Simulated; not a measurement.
Harmonic frequencies (cm⁻¹) at PBE0-D4/def2-TZVP from the program: 124, 125, 351, 363, 432, 546, 609, 633, 696, 872, 1205, 1231, 1422, 1641, 1931, 3015, 3412, 3973.

Each molecule was computed in one conformer, which needn't be the lowest.

(1) Which molecule is it?
A. `B/N=C(/F)S`
B. `N=[CH][AlH][OH]`
C. `N=C[O][AlH2]`
D. `C1[NH][AlH][O]1`

## Answers

(1) B.

Wall times of runs on species here: PBE0-D4/def2-TZVP vibrational analysis (4 runs), 54 s to 1.8 min each. They ran on 2 to 4 threads of Arm Neoverse V1 or Arm Neoverse V2 (where recorded). Some shared hosts; development build.
